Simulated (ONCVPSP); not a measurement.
Cutoff test, astatine, ONCV

astatine, optimised norm-conserving Vanderbilt (ONCV), made with ONCVPSP 4.0.1 (PBE, scalar-relativistic). Core [Kr] 4d10 4f14, reference 5s2 5p6 5d10 6s2 6p4 (charge +1). Waves: 5s+6s: rc 1.45 bohr, ncon 4, nbas 8, qcut 9.1 1/bohr, 2 projectors; 5p+6p: rc 1.40 bohr, ncon 4, nbas 7, qcut 8 1/bohr, 2 projectors; 5d: rc 1.70 bohr, ncon 4, nbas 9, qcut 9.5 1/bohr, 2 projectors, debl 0.8 Ha; f scattering state at 0.05 Ha: rc 1.40 bohr, ncon 4, nbas 7, qcut 7.4 1/bohr, 1 projector. Local part: polynomial inside 0.95 bohr (lpopt 5, dvloc0 6 Ha). Core correction: none.

In the d channel the program set the typed energies aside and used -1.785, 0.250 Ha.

Task: For each optimised wave give the share of its norm inside rc, the residual kinetic energy above qcut (Ha) and the cutoffs (Ha) for errors of 10, 1, 0.1 and 0.01 mHa per electron.

Result:

```csv
wave,norm inside rc,residual KE,10 mHa,1 mHa,0.1 mHa,0.01 mHa
5s,0.987,1.6e-06,22.3,29.2,34.2,38.2
6s,0.211,1.4e-05,23.7,31.5,37.1,44.5
5p,0.944,7.0e-05,16.6,20.0,29.4,74.2
6p,0.070,1.6e-04,14.4,18.8,35.6,92.1
5d,0.910,1.3e-07,24.5,30.4,35.2,39.1
d projector 2,0.090,4.8e-08,21.1,27.6,33.1,37.6
f projector 1,0.017,2.3e-04,12.5,22.0,32.8,92.0
```

The occupied waves need 31 Ha and 37 Ha for 1 and 0.1 mHa.

Timing: the ONCVPSP run behind this needed 5.8 s of wall time on one thread (processor not recorded).
